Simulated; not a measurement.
The polonium ion Po8+, 76 electrons, occupied as [Xe] 4f14 5d8. All-electron calculation, scalar-relativistic Kohn-Sham, LB94 model potential, spin-polarised, spherical densities, finite nucleus; open shells are filled with parallel spins first (spin-orbit coupling, left out, can overturn this in heavy ions); Fermi nuclear charge, rms radius 5.5628 fm. Program: a radial shooting solver on a logarithmic mesh with Libxc functionals.

Unscreened Slater integrals over Kohn-Sham orbitals (cm^-1). They are taken over the spin-up orbitals.

\begin{tabular}{lr}
integral & value \\ \hline
F0(5d,5d) & 180710 \\
F2(5d,5d) & 96456 \\
F4(5d,5d) & 65446 \\
F0(5d,5p) & 196330 \\
F2(5d,5p) & 102000 \\
G1(5d,5p) & 126020 \\
G3(5d,5p) & 79186 \\
F0(5d,5s) & 204510 \\
G2(5d,5s) & 86808 \\
F0(5p,5p) & 218300 \\
F2(5p,5p) & 117900 \\
F0(5p,5s) & 230740 \\
G1(5p,5s) & 153900 \\
F0(5s,5s) & 246490 \\
\end{tabular}

Derived for the open shells (J is the average intra-shell exchange parameter used in DFT+U). 5d: Racah B = F2/49 - 5 F4/441 = 1226 cm^-1, C = 35 F4/441 = 5194 cm^-1, C/B = 4.24, F4/F2 = 0.679, J = (F2 + F4)/14 = 11560 cm^-1.

Cost: the run behind this took 0.23 s (wall time) on one thread (processor not recorded).
